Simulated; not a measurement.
A geometry relaxed with PBE-D3(BJ)/def2-TZVP, charge 0, multiplicity 1:

```xyz
5

F     -0.8702    -1.1519    -0.6364
Si    -0.0029    -0.0020     0.0413
F     -0.5316     1.4027    -0.4889
F      1.5097    -0.1757    -0.4232
H     -0.1051    -0.0731     1.5073
```

Task: Write the SMILES and the bond lengths and angles.

Result: `F[SiH](F)F`
Bonds (Å): F1–Si2 1.592, Si2–F3 1.592, Si2–F4 1.592, Si2–H5 1.471. Angles (°): F1–Si2–F3 108.3, F1–Si2–F4 108.3, F1–Si2–H5 110.6, F3–Si2–F4 108.3, F3–Si2–H5 110.6, F4–Si2–H5 110.6.
